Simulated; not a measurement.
Single points on Cu(IH)F (C₃H₄CuFN₂).

```yaml
crystal:
  periodic: [false, false, false]
  atoms:
    - {symbol: Cu, position_ang: [-0.003719, 0.007071, -2.552425]}
    - {symbol: C, position_ang: [-0.001146, 0.002227, -0.687855]}
    - {symbol: N, position_ang: [-0.826092, 0.657929, 0.162363]}
    - {symbol: C, position_ang: [-0.528876, 0.419274, 1.486366]}
    - {symbol: C, position_ang: [0.533302, -0.427482, 1.482269]}
    - {symbol: N, position_ang: [0.826347, -0.658512, 0.156004]}
    - {symbol: H, position_ang: [-1.573810, 1.254130, -0.166952]}
    - {symbol: H, position_ang: [-1.083229, 0.859756, 2.309843]}
    - {symbol: H, position_ang: [1.090223, -0.872758, 2.301423]}
    - {symbol: H, position_ang: [1.572913, -1.252814, -0.179303]}
    - {symbol: F, position_ang: [-0.005912, 0.011180, -4.311735]}
basis:
  gaussian: {orbitals: def2-TZVP, initial_orbitals: start.molden}
hamiltonian: {xc: pbe0, dispersion: d4}
scf: {omitted_lower_state_checks: [starts]}
output: {orbitals: {seedname: orbitals}}
```

The file start.molden holds the orbitals of an earlier run on this structure, at another level or in another basis.

```sh
$ dft run in.yaml --threads 2 --pin off --events-out ev --progress --plain --max-ram 22528MiB --backend cpu
```

Shortened log:

```
Functional definition: PBE0
  name "PBE0"
  cite "Adamo & Barone, J. Chem. Phys. 110, 6158 (1999) doi:10.1063/1.478522"
  cite "Perdew, Burke & Ernzerhof, Phys. Rev. Lett. 77, 3865 (1996) doi:10.1103/PhysRevLett.77.3865"
  parent pbe
  parameter a = 0.25
  parameter kappa = 0.804
  parameter beta = 0.06672455060314922
  exchange = (1 - a)*pbe_x(kappa = kappa, mu = beta*pi^2/3) + a*exact_x
  correlation = pbe_c(beta = beta)
these checks for a lower state are left out or cut short: starts
1724 factors; their error is unknown
mean field evaluation 1: about -53496.6763 eV, gradient 1.9e2 eV
mean field evaluation 2: about -53501.9491 eV, gradient 6.5e0 eV
mean field evaluation 4: about -53502.1288 eV, gradient 1.0e-3 eV
mean field evaluation 8: about -53502.1933 eV, gradient 1.5e-5 eV
mean field -53502.19330122 eV, -1966.1693387308 hartree, gradient 1.5e-5 eV, S^2 0.000000; 0 other end points of the search recorded, 0 dependent functions left out
reference -53502.19334122 eV, -1966.1693402007 hartree; 37, 37 occupied and 218, 218 virtual orbitals, 1724 factors
Total energy: -53502.42831219 eV, -1966.1779752244 hartree
Checks for a lower state left out: starts
```

Run time 8 s (2 threads of AMD EPYC 7R13 on a shared host), peak host memory 0.88 GiB.

As the first input, with `hamiltonian: {xc: {name: r2SCANh}, dispersion: d4}` (abridged; 13 s):

```
Functional definition: r2SCANh
mean field -53512.73442639 eV, -1966.5567179357 hartree, gradient 1.6e-5 eV, S^2 0.000000
Total energy: -53512.80729796 eV, -1966.5593959163 hartree
Checks for a lower state left out: starts
```

First input, but with `correlation: {method: mp2, frozen_orbitals: {C: 1, Cu: 9, F: 1, H: 0, "N": 1}}` and without the key `hamiltonian` (abridged; 7.5 s):

```
Functional definition: HF
mean field -53425.24634863 eV, -1963.3415903795 hartree, gradient 5.1e-6 eV, S^2 0.000000
15 core orbitals not correlated: weight in the atoms' cores, before any rotation towards them, 1.000 or more for the frozen orbitals, at most 0.000 for the correlated occupied ones
second order -43.32197044 eV of doubles, -0.00000000 eV of singles
Total energy: -53468.56831906 eV, -1964.9336434283 hartree
Checks for a lower state left out: starts
```

The first input with `hamiltonian: {xc: r2scan, dispersion: d4}`, `output: {forces: true, orbitals: {seedname: orbitals}}` (abridged; 11 s):

```
Functional definition: r2SCAN
mean field -53513.95042059 eV, -1966.6014048982 hartree, gradient 1.9e-5 eV, S^2 0.000000
Total energy: -53514.01910949 eV, -1966.6039291688 hartree
Atom 0 force     0.000604    -0.001343     0.540947 eV/Å
Atom 1 force    -0.001592     0.001307    -0.916768 eV/Å
Atom 2 force    -0.334019     0.269090    -0.007858 eV/Å
Atom 3 force     0.016228    -0.017517     0.399195 eV/Å
Atom 4 force    -0.014864     0.014494     0.399291 eV/Å
Atom 5 force     0.333942    -0.267492    -0.012167 eV/Å
Atom 6 force     0.181017    -0.143750     0.065107 eV/Å
Atom 7 force     0.181789    -0.144888    -0.280617 eV/Å
Atom 8 force    -0.182806     0.146670    -0.278988 eV/Å
Atom 9 force    -0.180249     0.143316     0.067714 eV/Å
Atom 10 force    -0.000049     0.000114     0.024144 eV/Å
Dipole moment:     0.002772    -0.005322     2.047858 e Å
Checks for a lower state left out: starts
```

First input, but with `gaussian: {orbitals: def2-SVP, initial_orbitals: start.molden}` (abridged; 2.9 s):

```
Functional definition: PBE0
mean field -53485.30855789 eV, -1965.5488358581 hartree, gradient 3.5e-5 eV, S^2 0.000000
Total energy: -53485.54357975 eV, -1965.5574727522 hartree
Checks for a lower state left out: starts
```

The first input with `gaussian: {orbitals: def2-TZVPD, initial_orbitals: start.molden}`, `hamiltonian: {xc: pbe, dispersion: d4}` (abridged; 2.3 s, on the card):

```
Functional definition: PBE
mean field -53502.49825803 eV, -1966.1805456866 hartree, gradient 2.3e-5 eV, S^2 0.000000
Total energy: -53502.77777513 eV, -1966.1908177509 hartree
Checks for a lower state left out: starts
```

As the first input, with `gaussian: {orbitals: def2-TZVPD, initial_orbitals: start.molden}` (abridged; 1.9 s, on the card):

```
Functional definition: PBE0
mean field -53502.30703203 eV, -1966.1735182608 hartree, gradient 2.5e-5 eV, S^2 0.000000
Total energy: -53502.54204520 eV, -1966.1821548355 hartree
Checks for a lower state left out: starts
```

Geometry: PBE0-D4/def2-SVP.

Correlated methods freeze 15 core orbitals.
